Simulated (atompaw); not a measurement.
Pseudopotential generation for Rn: PAW (atompaw), PBE, scalar-relativistic.

Input for atompaw 4.2.0.5:

```
Rn 86
GGA-PBE scalarrelativistic loggrid 2001 logderivrange -17 5 551
6 6 5 4 0 0
6 1 5.5
0 0 0
c
c
c
c
v
v
c
c
c
v
v
c
c
v
c
2
1.50 1.10 1.45 0.80
n
n
y
-1.75
n
bloechl sinc
3 0 ultrasoft
PWSCFOUT
UPFDX 0.0125d0 UPFXMIN -7.d0 UPFZMESH 86.d0
END
```

Command:

```bash
atompaw < Rn.input > Rn.log
```

Output (summary file):

```
[... start of the log left out ...]

 Radial integration grid is logarithmic
 r0 =   8.0300914E-05 h =   6.9058786E-03   n =      2001 rmax =   8.0000000E+01

 Scalar relativistic calculation

 SCatom converged in   4 iterations
   nz     =  86.00
   delta  =       3.101629390984E-15

 Valence Electron Orbital energies:
  n  l      occupancy      energy
   5  0      2.0000000E+00 -1.5155406E+01
   6  0      2.0000000E+00 -1.9262757E+00
   5  1      6.0000000E+00 -9.7261745E+00
   6  1      5.5000000E+00 -8.6135844E-01
   5  2      1.0000000E+01 -3.7338149E+00

 Total energy
   Total                    :   -47112.83875999265729
   Valence                  :    -1362.23427792264010

 PAW parameters:
       lmax =            2
         rc =    1.5084674672294260
        irc =         1426
   rc_shape =    1.1055138772365503
    rc_vloc =    1.4572672713238655
    rc_core =   0.80461827846844480

iter nodes cp cpmin cpmax 999 1 -9.1451300E-01 -1.3178167E+00 1.0000000E+02
iter nodes del 999 1 -14.641255493114649
bsolv iter cp 1000 -0.90485490502656629
iter nodes cp cpmin cpmax 1000 1 -9.0485491E-01 -1.3178167E+00 1.0000000E+02
iter nodes del 1000 1 -14.245016201246074
terminating projector 1000
```

The run stopped because the iteration for the Blöchl projector did not settle.

The run took about 13 s on one core of a shared server CPU.
